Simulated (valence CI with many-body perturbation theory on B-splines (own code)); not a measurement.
# Hs95+: calculated level list

Level of theory: valence CI with perturbative core correlation (CI+MBPT): three valence electrons over a frozen Dirac-Fock core [Ne], radial functions for each j: 11 s, 11 p, 10 d, 8 f, 5 g, 2 h, with the one-electron correlation potential Σ1, the two-electron term Σ2, the three-electron term Σ3, Breit, model QED; selected CI, second order for the rest, scaled by the run's own slope (own B-spline code, finite nucleus).

The last digits are not significant, and no measured levels were compared; by estimate large intervals hold to a few tenths of a per cent, small ones and those within an open d or f shell to about a per cent.

Levels 136 to 179 of 179, with energies above the lowest level, (3s^2 3p1/2) J=1/2. "Leading %" is the weight of the configuration and term that name the level; weights of strongly mixed levels are sums over their largest components and can fall short, so below about 35 % the name and the second component can differ from the true leading terms, or belong to a minority configuration. In the jj column 3d3/2^4 stands for four electrons in 3d with j = 3/2.

```csv
No.,Configuration,Term,J,E (× 10³ cm⁻¹),Leading %,Second component,g,Leading jj
136,3d³,²H,9/2,76920,51,40 % 3d³ ²G,0.996,3d3/2^2 3d5/2 (100 %)
137,3d³,²G,7/2,76954,51,27 % 3d³ ²F,1.005,3d3/2^2 3d5/2 (100 %)
138,3d³,⁴P,1/2,76993,54,46 % 3d³ ²P,1.730,3d3/2^2 3d5/2 (100 %)
139,3s3p4p,⁴P,3/2,77014,33,26 % 3s3p4p ⁴D,1.412,3s 3p1/2 4p3/2 (100 %)
140,3s3p4p,²D,5/2,77180,44,36 % 3s3p4p ⁴D,1.295,3s 3p1/2 4p3/2 (90 %)
141,3s3p4p,²D,3/2,77258,44,26 % 3s3p4p ²P,1.213,3s 3p1/2 4p3/2 (100 %)
142,3s3p4p,²P,1/2,77276,45,21 % 3s3p4p ²S,1.329,3s 3p1/2 4p3/2 (100 %)
143,3d³,²D,5/2,77349,55,25 % 3d³ ²F,1.166,3d3/2^2 3d5/2 (100 %)
144,3p3d²,⁴G°,11/2,77497,75,25 % 3p3d² ²H°,1.198,3p3/2 3d5/2^2 (100 %)
145,3s²4d,²D,5/2,77603,90,4 % 3s3p4p ⁴D,1.196,3s^2 4d5/2 (90 %)
146,3p3d²,²D°,5/2,77666,52,20 % 3p3d² ⁴P°,1.193,3p3/2 3d5/2^2 (100 %)
147,3p3d²,²F°,7/2,77688,50,41 % 3p3d² ⁴D°,1.210,3p3/2 3d5/2^2 (100 %)
148,3p3d²,⁴F°,9/2,77727,54,40 % 3p3d² ²G°,1.192,3p3/2 3d5/2^2 (100 %)
149,3p3d²,²P°,1/2,77931,63,23 % 3p3d² ²S°,0.992,3p3/2 3d5/2^2 (100 %)
150,3s3p4d,⁴F°,3/2,78098,53,16 % 3s3p4d ²D°,0.719,3s 3p1/2 4d3/2 (100 %)
151,3p3d²,²F°,7/2,78108,50,32 % 3p3d² ⁴D°,1.168,3p3/2 3d5/2^2 (100 %)
152,3p3d²,²D°,5/2,78159,59,15 % 3p3d² ²F°,1.140,3p3/2 3d5/2^2 (100 %)
153,3p3d²,²P°,3/2,78166,65,11 % 3p3d² ²D°,1.255,3p3/2 3d5/2^2 (100 %)
154,3s²4f,²F°,5/2,78176,73,9 % 3s3p4d ⁴F°,0.879,3s^2 4f5/2 (73 %)
155,3p3d²,²P°,3/2,78327,50,29 % 3p3d² ²D°,1.243,3p3/2 3d5/2^2 (99 %)
156,3s3p4d,²D°,3/2,78335,28,22 % 3s3p4d ⁴F°,0.983,3s 3p1/2 4d3/2 (100 %)
157,3s3p4d,⁴D°,1/2,78350,51,43 % 3s3p4d ²P°,0.438,3s 3p1/2 4d3/2 (100 %)
158,3s²4f,²F°,5/2,78354,27,25 % 3s3p4d ⁴F°,0.950,3s 3p1/2 4d3/2 (73 %)
159,3s²4f,²F°,7/2,78911,99,,1.128,3s^2 4f7/2 (99 %)
160,3s3p4d,⁴D°,5/2,79708,27,23 % 3s3p4d ²F°,1.209,3s 3p1/2 4d5/2 (100 %)
161,3p²4p,²P°,3/2,79759,17,13 % 3s3p4d ²D°,1.226,3p1/2^2 4p3/2 (53 %)
162,3s3p4d,²F°,7/2,79925,43,34 % 3s3p4d ⁴F°,1.215,3s 3p1/2 4d5/2 (99 %)
163,3s3p4d,²F°,5/2,79937,33,30 % 3s3p4d ²D°,1.170,3s 3p1/2 4d5/2 (100 %)
164,3s3p4d,²D°,3/2,80108,15,15 % 3p²4p ²P°,1.226,3s 3p1/2 4d5/2 (53 %)
165,3s3p4f,⁴G,5/2,80326,61,14 % 3s3p4f ⁴F,0.730,3s 3p1/2 4f5/2 (100 %)
166,3s3p4f,²G,7/2,80533,37,36 % 3s3p4f ⁴G,0.975,3s 3p1/2 4f5/2 (99 %)
167,3d³,⁴F,7/2,80551,74,24 % 3d³ ²G,1.123,3d3/2 3d5/2^2 (100 %)
168,3s3p4f,⁴F,3/2,80575,43,40 % 3s3p4f ²D,0.666,3s 3p1/2 4f5/2 (93 %)
169,3s3p4f,²D,5/2,80597,28,28 % 3s3p4f ²F,1.009,3s 3p1/2 4f5/2 (100 %)
170,3d³,⁴F,9/2,80601,46,39 % 3d³ ²H,1.104,3d3/2 3d5/2^2 (100 %)
171,3d³,²H,11/2,80700,100,,1.060,3d3/2 3d5/2^2 (100 %)
172,3d³,⁴P,3/2,80716,39,35 % 3d³ ²D,1.062,3d3/2 3d5/2^2 (100 %)
173,3d³,⁴P,5/2,80750,46,34 % 3d³ ²D,1.318,3d3/2 3d5/2^2 (100 %)
174,3d³,²P,1/2,80756,54,46 % 3d³ ⁴P,1.551,3d3/2 3d5/2^2 (100 %)
175,3d³,²F,7/2,80863,72,25 % 3d³ ²G,1.050,3d3/2 3d5/2^2 (100 %)
176,3d³,²F,5/2,80900,51,34 % 3d³ ²D,1.048,3d3/2 3d5/2^2 (100 %)
177,3p²4d,²D,3/2,81027,41,29 % 3p²4d ⁴F,0.773,3p1/2^2 4d3/2 (92 %)
178,3s3p4f,⁴D,7/2,81054,35,27 % 3s3p4f ⁴F,1.191,3s 3p1/2 4f7/2 (100 %)
179,3d³,²D,3/2,81212,86,10 % 3d³ ²P,0.816,3d3/2 3d5/2^2 (100 %)
```

Where two levels of one J and parity lie close, their mixing, g and order are uncertain.

Run time: the run behind this took 89 s of wall time on one thread of Arm Neoverse V1. The host was shared, so the time is rough.
